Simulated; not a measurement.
Cost and result up the ladder for MoCpCl2(py) (C10H10Cl2MoN) (24 atoms). Charge 0, multiplicity 4. Geometry: r2SCAN-D4/def2-SVP.

```xyz
24

Mo    1.053   -0.231   -0.906
C    -0.521   -1.954   -0.949
C     0.770   -2.552   -1.003
C     1.395   -2.132   -2.222
C     0.482   -1.285   -2.913
C    -0.710   -1.174   -2.135
H    -1.244   -2.069   -0.139
H     1.218   -3.193   -0.243
H     2.402   -2.394   -2.548
H     0.676   -0.773   -3.856
H    -1.599   -0.600   -2.400
Cl    1.447    1.858   -1.980
Cl    3.044   -0.322    0.401
N     0.064    0.835    0.727
C     0.255    0.468    2.013
C    -0.463    1.039    3.059
C    -1.408    2.029    2.777
C    -1.589    2.421    1.448
C    -0.833    1.808    0.452
H     1.030   -0.287    2.179
H    -0.270    0.711    4.084
H    -1.987    2.494    3.579
H    -2.302    3.203    1.176
H    -0.908    2.101   -0.599
```

The program on 2 threads of AMD EPYC 7R13 on a shared host and a share (18 GiB) of an NVIDIA H100 80GB HBM3. Times are rough, and most runs start from the orbitals of an earlier one. CAM-B3LYP-D4/def2-TZVP serves as the yardstick here, not as an exact answer. Differences are given only for rows in sets of like size (and for xTB, whose basis is part of the method), since another set adds its own error. Binding counts from free atoms at the same level (Mo septet, C triplet, H doublet, Cl doublet, N quartet; other spins of the atoms weren't run), without zero-point energy or a counterpoise term.

In the def2 sets Mo takes a core potential; there is no spin–orbit coupling. HSE06 is defined as in plane-wave codes, on full-range PBE exchange. Single mean-field runs in def2-TZVP are fitted with def2-universal-jkfit.

Run but left out: MP2/def2-TZVP (⟨S²⟩ 4.28, where a pure state has 3.75).

| level | functions | binding energy per atom (eV) | difference from CAM-B3LYP-D4/def2-TZVP (eV) |
| --- | --- | --- | --- |
| PBE-D4/def2-SVP | 271 | 5.01 | – |
| r2SCAN-D4/def2-TZVP | 515 | 4.78 | 0.01 |
| CAM-B3LYP-D4/def2-TZVP (with forces) | 515 | 4.76 | 0.00 |
| PBE0-D4/def2-TZVP | 515 | 4.82 | 0.06 |
| HSE06-D4/def2-TZVP | 515 | 4.83 | 0.06 |
| PBE0-D4/def2-SVP | 271 | 4.89 | – |
| PBE-D4/def2-TZVP (with forces) | 515 | 4.94 | 0.18 |

Task: Estimate how long each takes.

Result: PBE-D4/def2-SVP 14 s; PBE-D4/def2-TZVP (with forces) 14 s; PBE0-D4/def2-SVP 15 s; PBE0-D4/def2-TZVP 15 s; r2SCAN-D4/def2-TZVP 15 s; CAM-B3LYP-D4/def2-TZVP (with forces) 18 s; HSE06-D4/def2-TZVP 84 s. On shared hardware such times vary by a factor of up to 3.
